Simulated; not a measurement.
Results of a calculation; reference values are marked as such.
Valence configurations of the fermium ion Fm+ (all share [Rn]). Code: a radial shooting solver on a logarithmic mesh with Libxc functionals. Model: Dirac Kohn-Sham, PBE, spin-unpolarised, spherical densities, finite nucleus; open shells fill j = l - 1/2 first; Fermi nuclear charge, rms radius 5.89 fm (estimated from 0.836 A^(1/3) + 0.57 fm). Energies are relative to 5f12 7s1; eigenvalues in eV.

| valence | E (eV) | e(5f5/2) | e(5f7/2) | e(6d3/2) | e(7p1/2) | e(7s1/2) |
|---|---|---|---|---|---|---|
| 5f12 7s1 | 0.000 | -12.651 | -10.695 | - | - | -9.556 |
| 5f10 6d2 7s1 | 14.023 | -21.391 | -19.233 | -9.159 | - | -11.004 |
| 5f9.5 6d2.5 7s1 | 19.459 | -23.623 | -21.414 | -9.739 | - | -11.279 |
| 5f12 6d1 | 3.012 | -11.557 | -9.606 | -5.974 | - | - |
| 5f12 7p1 | 3.583 | -13.836 | -11.877 | - | -6.643 | - |
| 5f11 7s2 | 3.225 | -18.512 | -16.449 | - | - | -11.029 |
| 5f11.5 6d0.5 7s1 | 2.389 | -14.810 | -12.803 | -7.303 | - | -9.985 |
| 5f11.5 7s1 7p0.5 | 2.977 | -16.089 | -14.079 | - | -6.817 | -10.640 |
| 5f10.5 7s2 7p0.5 | 8.662 | -22.205 | -20.086 | - | -7.755 | -12.061 |
| 5f11 6d1 7s1 | 5.508 | -16.986 | -14.928 | -7.946 | - | -10.364 |

NIST lists [Rn] 5f12 7s1 as the ground configuration; this level of theory agrees among the configurations tried. The energies are those of spherical spin-averaged densities, not of single terms.

Cost: 10 timed runs behind this took 0.21 to 0.25 s of wall time each (median 0.22 s), on one thread (processor not recorded).
